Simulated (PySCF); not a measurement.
C₂H₂N (SMILES [CH2]C#N), doublet, at a GFN2-xTB geometry. Base run: PySCF with B3LYP/6-31G.

Input for PySCF:
```python
from pyscf import gto, scf, dft

mol = gto.Mole()
mol.atom = '''
    C    -1.173721    0.034681    0.008561
    C     0.180106   -0.005322   -0.001314
    N     1.342186   -0.039659   -0.009789
    H    -1.689225    0.977460    0.039575
    H    -1.744385   -0.876005   -0.014531
'''
mol.basis = '6-31g'
mol.charge = 0
mol.spin = 1
mol.verbose = 5
mol.build()

mf = dft.UKS(mol)
mf.xc = 'b3lyp'
mf.kernel()
```

The base run was repeated with changes; each row names its change, and settings that it needs were set with it.

```
change                                                           ΔE vs base (eV)       <S^2>  SCF cycles  dipole (D)
---------------------------------------------------------------  ---------------  ----------  ----------  ----------
base                                                                        0.00       0.768          11        3.39
charge = 0; multiplicity = 6                                               15.20       8.760           9        1.98
charge = 0; multiplicity = 6; reference = restricted open-shell       (withheld)       8.750           8        1.98
charge = 0; multiplicity = 4                                                6.63       3.764          11        2.72
charge = -1; multiplicity = 1                                              -0.70       0.000           9           -
charge = 2; multiplicity = 2                                               30.90       0.755          11           -
charge = 1; multiplicity = 3                                          (withheld)  (withheld)          11           -
charge = 1; multiplicity = 1                                               10.13       0.000           9           -
reference = restricted open-shell                                           0.08       0.750          10        3.43
```

Question: Fill in the missing entries.

Answer: 
- charge = 0; multiplicity = 6; reference = restricted open-shell, ΔE vs base (eV): 15.30
- charge = 1; multiplicity = 3, ΔE vs base (eV): 12.51
- charge = 1; multiplicity = 3, <S^2>: 2.017

Open shells are given as the SCF converged; they aren't shown to be the lowest states, and a large step between rows can be another state.

All states are at the same geometry, so the differences are vertical. Another spin state of an ion may lie lower. Anions depend strongly on diffuse functions, and one that lies above the neutral species isn't bound at this level. A row whose <S^2> is well above S(S+1) is a mixture of spin states.
